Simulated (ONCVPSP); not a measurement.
# PBE ONCV dataset for Mo, fully relativistic all-electron reference.

molybdenum, optimised norm-conserving Vanderbilt (ONCV), made with ONCVPSP 4.0.1 (PBE, fully relativistic). Core [Ar] 3d10, reference 4s2 4p6 4d5.5 5s0.5. Waves: 4s+5s: rc 2.00 bohr, ncon 4, nbas 9, qcut 7.4 1/bohr, 2 projectors; 4p: rc 2.05 bohr, ncon 4, nbas 6, qcut 5.6 1/bohr, 2 projectors, debl 0.4 Ha; 4d: rc 1.90 bohr, ncon 4, nbas 9, qcut 7.5 1/bohr, 2 projectors, debl 2.7 Ha. Local part: polynomial inside 1.30 bohr (lpopt 5, dvloc0 3 Ha). Core correction: Teter function, fcfact 5, rcfact 1.55.

Open shells are filled in proportion to 2j + 1.

All-electron outer shells of the reference configuration (PBE, scalar-relativistic, ld1.x):

```
shell  level (eV)  outermost node (bohr)  outermost maximum (bohr)
   3d     -219.76                      –                      0.32
   4s      -63.19                   0.51                      0.99
   4p      -37.39                   0.52                      1.08
   5s       -3.74                   1.35                      3.00
   4d       -2.97                   0.53                      1.40
```

**Question.** Does the generator finish with these settings?

**Answer.** No. ONCVPSP 4.0.1 stopped with "test_data: must have ncon+3 <= nbas <= ncon+5, l= 1": the input breaks a rule of the program on the basis size: nbas must lie between ncon + 3 and ncon + 5.

Cost: the ONCVPSP run behind this lasted 0.01 s of wall time on one thread (processor not recorded).
